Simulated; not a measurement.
Reactions of `OC[SiH2]O[SiH3]`.

Gas-phase electronic energies from the program, PBE0-D4/def2-TZVP geometries. CCSD(T)/CBS adds triple-zeta CCSD(T) − MP2 to the extrapolated MP2 energy (def2 sets, frozen cores). This one scheme is used for every species. Functionals use def2-TZVPP. Elements past krypton have def2 core potentials. For Br, Ga, In outer-core shells are correlated without core-valence functions, which leaves a few kJ/mol of doubt a bond. Scalar relativity is left out up to krypton. One conformer a species, not always the lowest.

```json
{"reaction": "`OC[SiH2]O[SiH3]` + `[OH][InH][Br]` → `[SiH3][O][InH][Br]` + `OC[SiH2]O`", "CCSD(T)/CBS(def2) (kJ/mol)": "?"}
{"reaction": "`OC[SiH2]O[SiH3]` + H–F → `F[SiH2]O[SiH3]` + CH₃OH", "CCSD(T)/CBS(def2) (kJ/mol)": "-161"}
{"reaction": "`OC[SiH2]O[SiH3]` + `[CH3][GaH2]` → `[CH3][GaH][CH2]O` + disiloxane", "CCSD(T)/CBS(def2) (kJ/mol)": "?"}
{"reaction": "`OC[SiH2]O[SiH3]` + NH₃ → `N[SiH2]CO` + silanol", "CCSD(T)/CBS(def2) (kJ/mol)": "65"}
{"reaction": "`OC[SiH2]O[SiH3]` + `CSCN` → `CS[SiH2]O[SiH3]` + `NCCO`", "CCSD(T)/CBS(def2) (kJ/mol)": "-90"}
{"reaction": "`OC[SiH2]O[SiH3]` → `OC([SiH3])O[SiH3]`", "CCSD(T)/CBS(def2) (kJ/mol)": "?"}
{"reaction": "`OC[SiH2]O[SiH3]` + silanol → `[SiH3]O[SiH2]O[SiH3]` + CH₃OH", "CCSD(T)/CBS(def2) (kJ/mol)": "-140"}
{"reaction": "`OC[SiH2]O[SiH3]` + `[CH3][Al]([SiH3])[SiH3]` → `OC[SiH2][SiH3]` + `[CH3][Al]([SiH3])[O][SiH3]`", "CCSD(T)/CBS(def2) (kJ/mol)": "-47"}
{"reaction": "`OC[SiH2]O[SiH3]` + `OC(F)(F)F` → `F[SiH2]O[SiH3]` + `OCC(O)(F)F`", "CCSD(T)/CBS(def2) (kJ/mol)": "-191"}
{"reaction": "`OC[SiH2]O[SiH3]` + `C#COC=O` → `O=CO[SiH2]CO` + `C#CO[SiH3]`", "CCSD(T)/CBS(def2) (kJ/mol)": "0"}
```

(1) Fill in the missing values. (Estimate.)

Largest T1 diagnostic: 0.016, for `C#COC=O`.

## Answers

(1) The calculation gave: `OC[SiH2]O[SiH3]` + `[OH][InH][Br]` → `[SiH3][O][InH][Br]` + `OC[SiH2]O`: +1.1 kJ/mol; `OC[SiH2]O[SiH3]` + `[CH3][GaH2]` → `[CH3][GaH][CH2]O` + disiloxane: +16.2 kJ/mol; `OC[SiH2]O[SiH3]` → `OC([SiH3])O[SiH3]`: +171.3 kJ/mol.

Wall-clock times of runs on species here (2 to 14 atoms): PBE0-D4/def2-TZVPP single point (26 runs), 0.15 to 7.5 s each on 2 to 4 threads, plus one NVIDIA H100 GPU for one of the runs; PBE0-D4/def2-TZVP vibrational analysis (19 runs), 1.2 s to 4.9 min each on 2 to 4 threads, plus one NVIDIA H100 GPU for one of the runs. They ran on various AMD EPYC, Arm Neoverse and Intel Xeon processors (where recorded). Some hosts and some GPUs were shared, so the times are rough. The program was a development build.
